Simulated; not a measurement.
Values are calculated unless marked as measured or tabulated.
Species: Ga IV. Configuration: [Ne] 3s1 3p6 3d10 4s1 (not the ground configuration). Level of theory: Dirac Kohn-Sham, PBE, spin-unpolarised, spherical densities, finite nucleus; Fermi nuclear charge, rms radius 3.9973 fm (a radial shooting solver on a logarithmic mesh with Libxc functionals).

Radial electron density D(r) = 4 pi r^2 rho(r):

r (bohr),D(r) (e/bohr)
0.001615,0.7141
0.002104,1.159
0.002761,1.890
0.003595,3.001
0.004681,4.692
0.006145,7.279
0.008001,10.85
0.01042,15.63
0.01368,21.73
0.01781,28.22
0.02319,34.06
0.03044,37.63
0.03963,37.37
0.0516,34.00
0.06774,30.76
0.0882,32.22
0.1148,38.59
0.1507,43.48
0.1963,39.07
0.2556,28.03
0.3355,21.54
0.4369,23.97
0.5688,25.67
0.7467,19.59
0.9722,10.59
1.266,4.462
1.662,1.736
2.164,0.6900
2.818,0.2053
3.698,0.03074
4.816,0.001915

D(r) has 3 maxima, at r = 0.0340, 0.154, 0.534 bohr, and minima at 0.0728, 0.346 bohr, inside which lie 2.11, 11.06 electrons.

Time and hardware: the calculation behind this needed 0.13 s of wall time on one thread (processor not recorded).
